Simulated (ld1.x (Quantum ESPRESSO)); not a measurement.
# Logarithmic derivatives: Cs, ultrasoft

caesium (Cs), ultrasoft, made with ld1.x (Quantum ESPRESSO) 7.5 (BLYP, scalar-relativistic). Core [Kr] 4d10 5s2, reference 5p6 5d0 6s0 6p0 (charge +1). Waves: 6s (bound, empty): rcut 2.90, rcutus 3.50 bohr; 6s channel at 0.15 Ry: rcut 2.90, rcutus 3.50 bohr; 5p (bound): rcut 3.00, rcutus 3.20 bohr; 6p (bound, empty): rcut 3.00, rcutus 3.20 bohr; 5d (bound, empty): rcut 3.05, rcutus 3.50 bohr; 5d channel at 0.95 Ry: rcut 3.05, rcutus 3.50 bohr; 4f channel at 0.45 Ry: rcut 2.65, rcutus 3.35 bohr; 4f channel at 3.25 Ry: rcut 2.65, rcutus 3.35 bohr. Local part: all-electron potential smoothed inside 2.40 bohr (lloc = -1). Core correction: none. Augmentation charge: PSQ, radius 3.00 bohr.

The phase is arctan(r·u′/u) with u = r·R(r), unwrapped; energies in Ry, scanned from -3 to 5 Ry. A pole is an energy at which the radial function vanishes at the test radius. The pseudo phase is shifted by a multiple of π to meet the all-electron one at the reference energy, and phase errors are pseudo minus all-electron; the curves can meet again beyond the range given. Levels narrower than the energy grid can be missing from the lists of poles.

For each channel, where are the poles, and over which energies does the pseudopotential scatter like the atom?

| channel | radius (bohr) | reference energy (Ry) | poles, all-electron | poles, pseudo | unbroken range about the reference energy with phases within 0.05 rad | phase error 1 Ry above the reference energy (rad) |
| --- | --- | --- | --- | --- | --- | --- |
| s | 3.81 | -0.43 | -2.31, 1.18 | 1.02 | -2.1 to 1.6 | -0.011 |
| p | 3.81 | -0.26 | -1.26, 2.00 | -1.26, 1.94 | below 3.7 | -0.008 |
| d | 3.81 | -0.32 | 0.22, 3.53 | 0.22, 3.81 | below 4.5 | +0.000 |
| f | 3.81 | 0.45 | 0.39, 2.19 | 0.39, 2.27 | 0.3 to 0.7 | +0.100 |

The ghost test of this file was not conclusive. Its overlap operator is not positive definite in a basis up to 400 Ry (lowest eigenvalue s -0.07, p -0.11), so the file is unfit for use: the generalised eigenproblem breaks down once the basis is large enough, and its test numbers describe a broken file.

Phases in the s channel:

```
E (Ry)  all-electron  pseudo
 -3.00         1.381  -1.746
 -2.52         1.303  -1.767
 -2.04        -1.758  -1.798
 -1.56        -1.831  -1.848
 -1.08        -1.939  -1.950
 -0.60        -2.267  -2.269
 -0.12        -3.806  -3.811
  0.36        -4.488  -4.492
  0.84        -4.651  -4.672
  1.32        -4.733  -4.771
  1.80        -4.798  -4.862
  2.28        -4.876  -5.011
  2.76        -5.030  -5.508
  3.24        -5.742  -7.116
  3.72        -7.372  -7.564
  4.20        -7.657  -7.692
  4.68        -7.750  -7.753
```

Run time: the run behind this took 2.8 s of wall time on one thread (processor not recorded).
